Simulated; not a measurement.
The numbers below are computed, except where a source is named.
All-electron atom: the americium ion Am23+ in [Xe] 4f14 5d4. Code: a radial shooting solver on a logarithmic mesh with Libxc functionals. Model: Dirac Kohn-Sham, BLYP, spin-unpolarised, spherical densities, finite nucleus; open shells fill j = l - 1/2 first; Fermi nuclear charge, rms radius 5.9048 fm.

Radial electron density D(r) = 4 pi r^2 rho(r):

r (bohr)  D(r) (e/bohr)
0.001063          29.47
0.001217          34.88
0.001395          41.09
0.001598          48.16
0.001845          56.60
0.002114          65.47
0.002422          75.16
0.002797          86.18
0.003205          97.07
0.003672          108.1
0.00424           119.5
0.004858          129.5
0.005566          138.1
0.006377          144.8
0.007364          149.1
0.008437          150.2
0.009666          148.5
0.01116           144.1
0.01279           138.8
0.01465           133.8
0.01692           131.1
0.01939           132.8
0.02221           139.7
0.02545           151.2
0.02939           165.9
0.03367           178.3
0.03858           184.9
0.04455           182.6
0.05104           172.4
0.05848           159.2
0.06753           150.0
0.07737           151.7
0.08864           163.1
0.1016            176.4
0.1173            180.1
0.1344            166.8
0.154             142.2
0.1778            119.1
0.2037            112.8
0.2334            120.9
0.2695            130.2
0.3088            124.9
0.3538            103.6
0.4053            76.08
0.4681            53.22
0.5363            41.43
0.6144            34.74
0.7096            27.12
0.8129            18.12
0.9314            9.711
1.076             3.813
1.232             1.186
1.412            0.2726
1.617           0.04494
1.868          0.004312
2.14          0.0002892

D(r) has 4 maxima, at r = 0.00830, 0.0402, 0.113, 0.276 bohr, and minima at 0.0172, 0.0709, 0.200 bohr, inside which lie 2.08, 10.86, 30.33 electrons.

Run time: the run behind this took 0.17 s of wall time on one thread (processor not recorded).
